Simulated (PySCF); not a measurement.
Computed with PBE-D3(BJ)/def2-TZVPD // PBE0-D3(BJ)/def2-TZVPD run with PySCF. All species are isolated molecules in the gas phase. 

Reference species (SMILES): `[BH-]S` (charge -1, multiplicity 3).

```
Item                             Value
-----------------------------  -------
highest occupied spin orbital  1.99 eV
```

Changed species: `[BH2-]` (X = H, multiplicity 3; the reference has X = mercapto, multiplicity 3).

Predict the effect on the highest occupied spin orbital.

The highest occupied spin orbital rises from 1.99 eV to 2.80 eV. Both levels lie above zero: with PBE the outermost electron of these triplet anions is unbound and is held only by the finite basis set. The two values and the shift between them therefore depend on the basis, and they are not electron detachment energies.
